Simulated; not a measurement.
Atom: gallium atom, Ga (charge 0, doublet).

Wanted: electron affinity to the triplet, in eV. Set-up: spin-orbit terms left out; six Cartesian d functions in 6-31G* and its kin unless marked 5d; each state is the SCF solution reached for its charge and spin; open shells spin-unrestricted; non-relativistic.

```
species             coefficient  E at HF/6-31G*, Eh  E at B3LYP/def2-TZVPD, Eh
------------------  -----------  ---------------------------  ----------------------------------
charge -1, triplet           -1                  -1922.93553                         -1924.85756
charge 0, doublet            +1                  -1922.94526                         -1924.86131
```

Measured values: pymatgen's periodic table; they hold spin-orbit and core effects.  Value to compare with, the measured value: 0.30 eV. 1 Eh = 27.2114 eV.

Problem. Compute it at each level from the table, and compare with the measured value.

Solution. 
- HF/6-31G*: the sum of coefficient times E is -0.00973 Eh, or -0.265 eV. Result: -0.26 eV. Its error against the measured value is -0.56 eV.
- B3LYP/def2-TZVPD: the sum of coefficient times E is -0.00375 Eh, or -0.102 eV. Result: -0.10 eV. Its error against the measured value is -0.40 eV.

The program is an electronic-structure code.
